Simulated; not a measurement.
All-electron atom: Fr5+ in [Xe] 4f14 5d9 6s2 6p3 (not the ground configuration).

Calculated with a radial shooting solver on a logarithmic mesh with Libxc functionals: scalar-relativistic Kohn-Sham, r2SCAN, spin-polarised, spherical densities, finite nucleus; open shells are filled with parallel spins first (spin-orbit coupling, left out, can overturn this in heavy ions); meta-GGA in the generalised Kohn-Sham scheme; Fermi nuclear charge, rms radius 5.6951 fm.

Energy parts (hartree):
total: -24243.7772
kinetic: 27890.9938
electron-nucleus: -60694.2377
Hartree: 8985.6829
exchange-correlation: -426.2162

Orbitals (lengths in bohr, moments of r in powers of bohr; <r^-3> diverges for s and p1/2; r(max) is where P^2 peaks):
| orbital | occ. | eigenvalue (hartree) | <r^-3> | <r> | <r^4> | r(max) |
|---|---|---|---|---|---|---|
| 1s up | 1 | -3729.744 | - | 0.01480 | 2.627e-07 | 0.008953 |
| 1s down | 1 | -3729.738 | - | 0.01480 | 2.627e-07 | 0.008953 |
| 2s up | 1 | -685.4716 | - | 0.06221 | 0.00003692 | 0.05251 |
| 2s down | 1 | -685.4615 | - | 0.06221 | 0.00003692 | 0.05251 |
| 2p up | 3 | -579.9110 | 37610 | 0.05719 | 0.00003198 | 0.04426 |
| 2p down | 3 | -579.8999 | 37610 | 0.05719 | 0.00003198 | 0.04426 |
| 3s up | 1 | -171.3165 | - | 0.1603 | 0.001308 | 0.1482 |
| 3s down | 1 | -171.3126 | - | 0.1603 | 0.001308 | 0.1482 |
| 3p up | 3 | -141.4479 | 8947 | 0.1634 | 0.001506 | 0.1496 |
| 3p down | 3 | -141.4425 | 8946 | 0.1634 | 0.001506 | 0.1496 |
| 3d up | 5 | -113.1802 | 1039 | 0.1484 | 0.001160 | 0.1222 |
| 3d down | 5 | -113.1713 | 1039 | 0.1484 | 0.001160 | 0.1222 |
| 4s up | 1 | -43.47904 | - | 0.3500 | 0.02737 | 0.3315 |
| 4s down | 1 | -43.46629 | - | 0.3501 | 0.02737 | 0.3316 |
| 4p up | 3 | -33.66150 | 2275 | 0.3746 | 0.03719 | 0.3516 |
| 4p down | 3 | -33.65005 | 2274 | 0.3746 | 0.03717 | 0.3516 |
| 4d up | 5 | -22.95710 | 237.9 | 0.3911 | 0.04824 | 0.3559 |
| 4d down | 5 | -22.94345 | 237.9 | 0.3910 | 0.04815 | 0.3560 |
| 4f up | 7 | -11.35783 | 51.07 | 0.3969 | 0.06398 | 0.3149 |
| 4f down | 7 | -11.34180 | 51.11 | 0.3966 | 0.06366 | 0.3149 |
| 5s up | 1 | -10.54268 | - | 0.7492 | 0.5549 | 0.7040 |
| 5s down | 1 | -10.48695 | - | 0.7491 | 0.5546 | 0.7036 |
| 5p up | 3 | -7.62475 | 488.8 | 0.8425 | 0.9152 | 0.7801 |
| 5p down | 3 | -7.56791 | 488.9 | 0.8420 | 0.9086 | 0.7802 |
| 5d up | 5 | -4.34912 | 40.08 | 1.012 | 2.084 | 0.8982 |
| 5d down | 4 | -4.28347 | 40.44 | 1.006 | 2.003 | 0.8978 |
| 6s up | 1 | -3.04467 | - | 1.640 | 12.41 | 1.529 |
| 6s down | 1 | -2.88911 | - | 1.619 | 11.90 | 1.512 |
| 6p up | 3 | -2.29005 | 93.41 | 1.905 | 22.60 | 1.776 |
| 6p down | 0 | -2.11451 | 96.48 | 1.895 | 22.33 | 1.766 |

The highest occupied level is 6p up at -62.315 eV. The density falls to 0.001 e/bohr^3 at r = 3.40 bohr. The spin density at the nucleus is -49.11 e/bohr^3 (1s -4.72, 2s -1.91, 3s 4.09, 4s 9.64, 5s -6.02, 6s -50.20). Spin moment in Bohr magnetons: 4.

Timing: the calculation behind this needed 0.29 s (wall time) on one thread (processor not recorded).
